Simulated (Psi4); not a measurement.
thallium atom (Tl), doublet (core potentials on Tl).

Here is a job for Psi4.
```
memory 2 GB

molecule {
0 2
Tl    0.00000000    0.00000000    0.00000000
}

set {
  basis def2-sv(p)
  reference uks
}

energy('cam-b3lyp')
print_variables()
```

Q: What does this run give for the <S^2>, total energy, number of basis functions, dipole moment?

A: 
The <S^2> is 0.752 and the total energy is -172.459948 Ha. The number of basis functions comes out as 26 and the dipole moment is 0.00 D.

These values belong to the state on which the SCF converged, which isn't shown to be the lowest.
